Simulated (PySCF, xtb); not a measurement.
Al2(mu-OMe)2(OH)4 (C₂H₁₀Al₂O₆), SMILES C[O][Al]([OH])[OH].[OH][Al]([OH])[O]C (of the two monomers; the molecule is their bridged dimer), neutral, multiplicity 1.

xtb 6.7.1 with GFN2-xTB at its own geometry gives an orbital gap of 7.19 eV and a dipole moment of 0.01 D.

Geometry optimised at B3LYP-D3(BJ)/def2-SVP. The isomer is the one that the SMILES or the coordinates give; other isomers of the formula were not compared. The values are those of a single conformer.

Task: What does r2SCAN/def2-SVP in PySCF give? (Estimate from the structure and the level; the computed values follow.)

Result: gap 6.80 eV (levels -6.76 and 0.04 eV), dipole 0.00 D.
